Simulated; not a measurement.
# Which isomer of H7SbSi2 gives these data?

These gas-phase data were calculated for one isomer of H7SbSi2 at PBE0-D3(BJ)/def2-SVP (harmonic, unscaled wavenumbers; equilibrium rotational constants with average atomic masses):

| Property | Result |
| --- | --- |
| rotational constants | 3.245, 2.222, 1.383 GHz |
| all wavenumbers above 1500 cm⁻¹ | 2236, 2235, 2234, 2231, 2219, 2216, 1952 |
| dipole moment | 0.13 D (PBE0/def2-TZVPD) |

Candidates:

(1) `[SiH3][SbH][SiH3]`, a singlet
(2) `[SiH3][SiH2][SbH2]`, a singlet

Q: Which candidate do the data belong to?

A: Candidate (1). 6 modes lie between 2000 and 2380 cm⁻¹, one for each Si–H bond, while (2) has 5.

The same quantities for all candidates:

|  | rotational constants (GHz) | wavenumbers above 1500 cm⁻¹ | dipole (D) | E above the lowest, PBE0-D3(BJ)/def2-SVP (kcal/mol) |
| --- | --- | --- | --- | --- |
| (1) | 3.245, 2.222, 1.383 | 2236, 2235, 2234, 2231, 2219, 2216, 1952 | 0.13 | 0.0 |
| (2) | 7.988, 1.053, 0.9623 | 2234, 2228, 2217, 2216, 2205, 1958, 1951 | 0.29 | 6.5 |

Each candidate is one conformer. Atoms past krypton carry core potentials. Programs: an electronic-structure code.

Cost: 6 timed runs behind this (inputs of 10 atoms) needed 7.8 s to 2 min of wall time each (median 29 s), on one thread of Intel Xeon 6975P-C (Granite Rapids). Launch command: `dft run input.yaml --threads 1 --pin off --max-ram 2610MiB --events-out events.jsonl --progress --plain --runs-dir runs`. The hosts were shared with other jobs. The program was a development build.
